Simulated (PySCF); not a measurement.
Here is a job for PySCF: the cation CF3-C≡C+, run as a closed-shell singlet. The triplet, which may lie lower, was not tried, so the results below are for the singlet and not necessarily the ground state.
```python
from pyscf import gto, scf, dft

mol = gto.M(
    atom='''
C     2.40004799    0.01917905    0.08427678
C     1.22799826    0.00981307    0.04312069
C    -0.37850545   -0.00302468   -0.01329108
F    -0.68706059   -0.97816105   -0.80250066
F    -0.76382662   -0.19323094    1.20502668
F    -0.71547332    1.15408036   -0.47859695
''',
    basis='6-31g*',
    charge=1,
    verbose=4,
)

mf = dft.RKS(mol)
mf.xc = 'wb97x_v'
mf.kernel()
```

Problem. Estimate the HOMO energy that WB97X-V/6-31G* (PySCF) returns for this input.

Solution. -19.95 eV

Problem. Predict the nuclear repulsion energy from WB97X-V/6-31G*.

Solution. 223.4447 Eh

Problem. Give the number of basis functions at the level WB97X-V/6-31G*.

Solution. 84

Problem. What is the computed HOMO-LUMO gap (WB97X-V/6-31G*)?

Solution. 6.27 eV

Problem. Give the Mulliken (on the basis functions themselves) charges in atom order at the level WB97X-V/6-31G*.

Solution. C1 0.04, C2 0.40, C3 1.07, F4 -0.17, F5 -0.17, F6 -0.17

Problem. Give the total energy at the level WB97X-V/6-31G*.

Solution. -412.974008 Ha
